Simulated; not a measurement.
```xyz
15

B    -1.914    0.425    1.240
Al    0.114    0.286    0.615
C     1.569    0.846    1.810
C     0.569   -0.430   -1.165
C    -0.585   -0.907   -2.045
H    -2.602    1.391    1.043
H    -2.486   -0.456    1.826
H     2.519    0.969    1.282
H     1.345    1.783    2.329
H     1.726    0.091    2.589
H     1.146    0.347   -1.685
H     1.292   -1.243   -1.011
H    -1.297   -0.102   -2.249
H    -0.244   -1.286   -3.014
H    -1.151   -1.713   -1.567
```

The species carries charge 0 and has multiplicity 1.

(1) List the ωB97M-V/def2-TZVPP orbital energies in eV (the Gaussian-basis code of the program). (Best estimate.)

Results:

(1) The calculation gave: Occupied: -1531.13, -281.05, -280.58, -280.41, -187.76, -115.79, -75.48, -75.25, -75.24, -23.46, -21.47, -19.48, -16.40, -14.57, -14.15, -13.32, -13.24, -12.74, -12.09, -11.86, -11.84, -9.60, -9.01. Lowest empty: -0.16, 0.88, 1.79, 2.92, 3.21, 3.74, 4.07, 4.11.

Wall time of a run on this molecule (15 atoms): wB97M-V/def2-TZVPP single point, 16 s. It ran on 4 threads of Arm Neoverse V1. The host was shared with other jobs. The program was a development build.
